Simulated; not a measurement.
Basis sets compared for trans-[Cr(NCS)2(acac)2]- (C₁₂H₁₄CrN₂O₄S₂⁻). Charge -1, multiplicity 4. Geometry PBE-D4/def2-SVP. The program on 4 threads of AMD EPYC 7R13 on a shared host and a share (37 GiB) of an NVIDIA H100 80GB HBM3; times are rough, and most runs start from earlier orbitals.

```xyz
35

C    -1.352   -2.502   -1.387
C     1.342    2.505    1.377
C     2.150   -1.705    0.998
C     3.516   -2.316    0.759
C     1.459   -1.986    2.200
C     0.181   -1.470    2.516
C    -0.468   -1.835    3.836
C    -2.150    1.700   -0.998
C    -3.518    2.307   -0.762
C    -1.456    1.987   -2.197
C    -0.179    1.471   -2.513
C     0.476    1.845   -3.828
Cr   -0.001   -0.004   -0.001
N    -0.839   -1.563   -0.853
N     0.836    1.556    0.851
O     1.724   -0.961    0.055
O    -0.511   -0.697    1.775
O    -1.726    0.953   -0.057
O     0.510    0.691   -1.776
S    -2.049   -3.778   -2.109
S     2.028    3.791    2.090
H     3.861   -2.941    1.604
H     3.482   -2.931   -0.164
H     4.250   -1.504    0.577
H     1.945   -2.646    2.932
H     0.154   -2.515    4.447
H    -1.450   -2.310    3.639
H    -0.670   -0.907    4.409
H    -3.853    2.950   -1.596
H    -4.255    1.492   -0.606
H    -3.495    2.900    0.175
H    -1.940    2.650   -2.927
H    -0.156    2.506   -4.450
H     0.710    0.919   -4.393
H     1.443    2.348   -3.622
```

Single mean-field runs in def2-TZVP are fitted with def2-universal-jkfit. No other spin state of charge -1 was run.

```json
{"level": "PBE-D4/def2-SVP", "functions": "389", "energy (Eh)": "-2714.7018", "HOMO (eV)": "-1.18", "LUMO (eV)": "0.15", "wall time": "5.5 s"}
{"level": "PBE0-D4/def2-SVP", "functions": "389", "energy (Eh)": "-2714.7870", "HOMO (eV)": "-2.67", "LUMO (eV)": "1.06", "wall time": "8.5 s"}
```

(1) Estimate the rows for PBE-D4/def2-TZVP (with forces), PBE0-D4/def2-TZVP.

Answers

(1) 
```tsv
level	functions	energy (Eh)	HOMO (eV)	LUMO (eV)	wall time
PBE-D4/def2-TZVP (with forces)	761	-2716.1056	-1.37	-0.05	10 s
PBE0-D4/def2-TZVP	761	-2716.1809	-2.90	0.92	12 s
```
